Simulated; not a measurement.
Values are calculated unless marked as measured or tabulated.
Nb+, configuration [Kr] 4d4.

Code: a radial shooting solver on a logarithmic mesh with Libxc functionals. Model: scalar-relativistic Kohn-Sham, exchange-only LDA, spin-polarised, spherical densities, point nucleus; open shells are filled with parallel spins first (spin-orbit coupling, left out, can overturn this in heavy ions).

Energy parts (eV):
total: -103720.742
kinetic: 106837.978
electron-nucleus: -249920.957
Hartree: 42375.569
exchange: -3013.333

Orbitals (lengths in bohr, moments of r in powers of bohr; <r^-3> diverges for s and p1/2):
[
 {"orbital": "1s down", "occ.": "1", "eigenvalue (eV)": "-18785.42", "<r^-3>": "-", "<1/r>": "42.35"},
 {"orbital": "1s up", "occ.": "1", "eigenvalue (eV)": "-18785.40", "<r^-3>": "-", "<1/r>": "42.35"},
 {"orbital": "2s up", "occ.": "1", "eigenvalue (eV)": "-2632.027", "<r^-3>": "-", "<1/r>": "9.513"},
 {"orbital": "2s down", "occ.": "1", "eigenvalue (eV)": "-2631.705", "<r^-3>": "-", "<1/r>": "9.514"},
 {"orbital": "2p up", "occ.": "3", "eigenvalue (eV)": "-2352.387", "<r^-3>": "2343", "<1/r>": "9.267"},
 {"orbital": "2p down", "occ.": "3", "eigenvalue (eV)": "-2352.143", "<r^-3>": "2343", "<1/r>": "9.268"},
 {"orbital": "3s up", "occ.": "1", "eigenvalue (eV)": "-442.4045", "<r^-3>": "-", "<1/r>": "3.246"},
 {"orbital": "3s down", "occ.": "1", "eigenvalue (eV)": "-442.1701", "<r^-3>": "-", "<1/r>": "3.246"},
 {"orbital": "3p up", "occ.": "3", "eigenvalue (eV)": "-351.0466", "<r^-3>": "383.6", "<1/r>": "3.087"},
 {"orbital": "3p down", "occ.": "3", "eigenvalue (eV)": "-350.7900", "<r^-3>": "383.6", "<1/r>": "3.088"},
 {"orbital": "3d up", "occ.": "5", "eigenvalue (eV)": "-201.2171", "<r^-3>": "50.47", "<1/r>": "2.852"},
 {"orbital": "3d down", "occ.": "5", "eigenvalue (eV)": "-200.8636", "<r^-3>": "50.48", "<1/r>": "2.853"},
 {"orbital": "4s up", "occ.": "1", "eigenvalue (eV)": "-64.3676", "<r^-3>": "-", "<1/r>": "1.170"},
 {"orbital": "4s down", "occ.": "1", "eigenvalue (eV)": "-62.1447", "<r^-3>": "-", "<1/r>": "1.182"},
 {"orbital": "4p up", "occ.": "3", "eigenvalue (eV)": "-40.7029", "<r^-3>": "51.97", "<1/r>": "1.025"},
 {"orbital": "4p down", "occ.": "3", "eigenvalue (eV)": "-38.1480", "<r^-3>": "53.79", "<1/r>": "1.040"},
 {"orbital": "5s up", "occ.": "0", "eigenvalue (eV)": "-9.7442", "<r^-3>": "-", "<1/r>": "0.3853"},
 {"orbital": "4d up", "occ.": "4", "eigenvalue (eV)": "-9.4797", "<r^-3>": "2.918", "<1/r>": "0.6477"},
 {"orbital": "5s down", "occ.": "0", "eigenvalue (eV)": "-6.5955", "<r^-3>": "-", "<1/r>": "0.3557"},
 {"orbital": "4d down", "occ.": "0", "eigenvalue (eV)": "-6.1938", "<r^-3>": "3.074", "<1/r>": "0.6555"},
 {"orbital": "5p up", "occ.": "0", "eigenvalue (eV)": "-5.8519", "<r^-3>": "4.510", "<1/r>": "0.3038"},
 {"orbital": "5p down", "occ.": "0", "eigenvalue (eV)": "-3.5093", "<r^-3>": "2.518", "<1/r>": "0.2450"},
 {"orbital": "5d up", "occ.": "0", "eigenvalue (eV)": "-1.9223", "<r^-3>": "0.2210", "<1/r>": "0.1615"},
 {"orbital": "5d down", "occ.": "0", "eigenvalue (eV)": "-1.4415", "<r^-3>": "0.07297", "<1/r>": "0.1089"},
 {"orbital": "4f up", "occ.": "0", "eigenvalue (eV)": "-0.9210", "<r^-3>": "0.0009125", "<1/r>": "0.07714"},
 {"orbital": "4f down", "occ.": "0", "eigenvalue (eV)": "-0.8525", "<r^-3>": "0.0003923", "<1/r>": "0.06302"}
]

The highest occupied level is 4d up at -9.480 eV. The configuration is held as typed, so some empty levels lie below it. Summed over all electrons, <r^2> = 40.27 bohr^2, which gives a Langevin (diamagnetic) susceptibility term of -31.9 x 10^-6 cm^3/mol.

Run time: the run behind this took 0.31 s of wall time on one thread (processor not recorded).
